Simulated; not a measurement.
Problem. Charge is removed step by step from the 5s1/2 level of Tl3+, starting from [Xe] 4f14 5d10. All-electron calculation, Dirac Kohn-Sham, LDA (Slater exchange, Perdew-Wang correlation), spin-unpolarised, spherical densities, point nucleus. Program: a radial shooting solver on a logarithmic mesh with Libxc functionals. At the starting occupation the eigenvalue is -160.45 eV. Estimate the energy to remove one whole electron from this level, the eigenvalue at the end, and how far E(n) bends from a straight line.

Solution. Delta-SCF 170.07 eV; final eigenvalue -179.90 eV; the deviation from the straight line is -2.432 eV at 0.5 electron removed, the largest on the grid computed. Slater's transition state (half an electron removed) gives 170.02 eV. Integrating minus the eigenvalue over the occupation (Janak's theorem) gives 170.07 eV. The mean slope of the eigenvalue, de/dn, is 19.4 eV per electron.

Time and hardware: 11 timed runs behind this took 0.24 to 0.25 s of wall time each (median 0.24 s), on one thread (processor not recorded).
